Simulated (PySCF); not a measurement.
EPR parameters of C6H5S2

C6H5S2 (doublet state).
Structure used (GFN2-xTB), in Å, numbered top down from 1:
```xyz
13
C6H5S2 angstrom
C      3.2557   -0.0138   -0.1510
C      1.9509   -0.0889   -0.4515
C      0.7642   -0.1238   -0.7695
C     -0.6148   -0.2649   -1.0184
C     -1.5631    0.6785   -0.2587
C     -2.3136   -0.3893    0.4664
S     -3.5715   -0.3058    1.4730
S     -1.4133   -1.7685   -0.1250
H      3.9989   -0.4118   -0.8187
H      3.5818    0.4347    0.7704
H     -0.8459   -0.3806   -2.0774
H     -1.0371    1.3463    0.4273
H     -2.1964    1.2884   -0.9056
```

The hyperfine couplings belong to this conformer and change with its torsions.

As a line formula: `[CH2]C#C[C@@H]1CC(=S)S1` [radical].

Theory: UKS B3LYP, pcH-1 on C H S, non-relativistic, mean-field spin-orbit, GIAO (PySCF). Geometry: GFN2-xTB; no solvent, vibrations or thermal averaging. The geometry wasn't refined by DFT: couplings that depend on bond lengths, twists or pyramidal angles can differ widely from those at the functional's own minimum. No stability test was run, so a lower SCF solution isn't excluded.

* g1, g2, g3: 2.00192, 2.00367, 2.00441
* g_iso: 2.00334
* Form of g: rhombic: the two nearest values differ by 30 % of g3 − g1
* ⟨S²⟩: 0.7708 (exact 0.7500)
* HOMO–LUMO gap, α and β orbitals: 3.88, 3.00 eV

Hyperfine couplings atom by atom, in G; T1 to T3 are the principal values of the dipolar part (MHz turned into gauss with g_iso; 10 G = 1 mT):

| atom | isotope | a_iso | of which spin–orbit | T1 | T2 | T3 | Mulliken spin population |
| --- | --- | --- | --- | --- | --- | --- | --- |
| C1 | 13C | 20.7 | 0.0 | -19.9 | -19.5 | 39.4 | 0.72 |
| C2 | 13C | -21.9 | 0.0 | -7.7 | -0.4 | 8.1 | -0.26 |
| C3 | 13C | 17.0 | 0.0 | -16.2 | -12.0 | 28.2 | 0.52 |
| C4 | 13C | -5.2 | 0.0 | -2.1 | 0.6 | 1.4 | -0.07 |
| C5 | 13C | 4.6 | 0.0 | -0.5 | -0.4 | 0.9 | 0.01 |
| C6 | 13C | -1.4 | 0.0 | -0.2 | 0.0 | 0.2 | -0.01 |
| S7 | 33S | 0.3 | 0.0 | -0.7 | -0.5 | 1.2 | 0.01 |
| S8 | 33S | 5.4 | 0.0 | -5.0 | -4.8 | 9.9 | 0.12 |
| H9 | 1H | -17.5 | 0.0 | -9.2 | -0.3 | 9.5 | -0.03 |
| H10 | 1H | -17.5 | 0.0 | -9.2 | -0.3 | 9.5 | -0.03 |
| H11 | 1H | 6.8 | 0.0 | -1.1 | -0.7 | 1.8 | 0.01 |
| H12 | 1H | -0.5 | 0.0 | -0.8 | -0.5 | 1.3 | 0.00 |
| H13 | 1H | -0.1 | 0.0 | -0.5 | -0.3 | 0.8 | 0.00 |

The Mulliken spin populations are largest on C1 (+0.72), C3 (+0.52), C2 (-0.26) and S8 (+0.12). The positive populations add up to 1.40 and the negative ones to -0.40, together 2S = 1. The angles at C1 add up to 360.0°, so it is planar; its axial dipolar tensor and the negative couplings of its protons fit spin in a p orbital normal to that plane.

Axes: g2 points within 8° of the C1–H10 bond.

Under fast tumbling the dipolar parts average out, and these isotropic splittings remain: 1 × 1H (H9, I = 1/2, 2 lines) with 1.75 mT, 1 × 1H (H10, I = 1/2, 2 lines) with 1.75 mT, 1 × 1H (H11, I = 1/2, 2 lines) with 0.68 mT and 1 × 1H (H12, I = 1/2, 2 lines) with 0.05 mT.

H9 and H10 aren't averaged: C1 is flat or nearly so (angle sum 360°), and its turn about the short C1–C2 bond (1.34 Å) is taken as slow.

The 13C coupling of C2 (-61.4 MHz) shows only in satellite lines or after enrichment, since that isotope makes up about 1.07 % of natural carbon.

The 33S coupling of S8 (15.0 MHz) shows only in satellite lines or after enrichment, since that isotope makes up about 0.76 % of natural sulfur.

Examples of negative spin density at the nucleus (bohr⁻³): C2 (-0.0546), C4 (-0.0129) and H9 (-0.0110).

Time and hardware: the PySCF run behind this (13 atoms in its input) took 78 s of wall time on one thread of Arm Neoverse V2, with a peak memory of 1.1 GiB. The host was shared with other jobs, which can slow a run.
